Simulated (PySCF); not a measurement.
**What settings do to a single point of Er(CH3)3**

The sound run of Er(CH3)3 (singlet in the valence; each metal's 4f electrons, 11 of them, lie in its core potential, out of spins and levels) uses PySCF 2.14.0, RKS BP86, Er lcecp-1-SVP with ECP57, C def2-SVP, H def2-SVP; non-relativistic Hamiltonian with scalar-relativistic core potentials where named; density fitting; no spin-orbit coupling, grid (50, 194), threshold 1e-8 Eh and 55 cycles, at the relaxed geometry:

```xyz
13

Er    0.0000    0.0000   -0.8627
C     2.1722   -0.0015    0.0271
H     2.9679    0.3346   -0.6817
H     2.2311    0.6844    0.9057
H     2.4729   -1.0125    0.3903
C    -1.0848    1.8819    0.0271
H    -1.7738    2.4030   -0.6817
H    -1.7083    1.5900    0.9057
H    -0.3595    2.6478    0.3903
C    -1.0874   -1.8804    0.0271
H    -1.1942   -2.7376   -0.6817
H    -0.5229   -2.2744    0.9057
H    -2.1133   -1.6353    0.3903
```

There Er1 has a Mulliken charge of 0.86 e and the dipole about the centre of mass is 4.00 D. Each run below changes one thing and starts from free metal ions and neutral atoms unless it says otherwise; with 55 cycles, smearing, a level shift and second-order steps follow where DIIS fails, and their cycles count. Energy shifts count from the sound run. On f atoms grids over 110 angular points are at least (60, 302).

| change | outcome | cycles | energy shift (eV) | largest force component (eV/Å) | charge on Er1 (e) | dipole about the centre of mass (D) |
| --- | --- | --- | --- | --- | --- | --- |
| threshold 1e-06 | converged | 7 | 0.0000 | 0.02 | 0.86 | 4.00 |
| H3 put 0.5 Å from Er1, limit 72 cycles | converged | 17 | 118.95 | 569.44 | 1.85 | 2.85 |

**Question.** One further run converged with energy shift (eV) 0.26, largest force component (eV/Å) 0.80, charge on Er1 (e) 0.97, dipole about the centre of mass (D) 4.05. Which change was it?
A. start from a density of up to 30 smeared cycles (not counted)
B. all coordinates × 1.05
C. grid (15, 26)

**Answer.** C.

**Question.** And the other changes listed?

**Answer.** 
```
                                                       change    outcome  cycles  energy shift (eV)  largest force component (eV/Å)  charge on Er1 (e)  dipole about the centre of mass (D)
                                       all coordinates × 1.05  converged       9               0.57                            1.35               0.89                                 4.29
start from a density of up to 30 smeared cycles (not counted)  converged       7             0.0000                            0.02               0.86                                 4.00
```

Unsound on purpose, so not properties of the compound: grid (15, 26); H3 put 0.5 Å from Er1, limit 72 cycles.

Forces carry noise of the integration grid, about 0.01 to 0.03 eV/Å.

A frequency check found unstable modes (3, the lowest at -41 cm⁻¹), so the relaxed geometry is probably a saddle point. An lcecp potential fixes the number of 4f electrons, so in runs with it no electron can move into or out of that shell.

Cost: 7 timed runs behind this (inputs of 13 atoms) needed 4.9 s to 1.7 min of wall time each (median 7 s), on 2 threads of Arm Neoverse V1. The hosts were shared with other jobs.
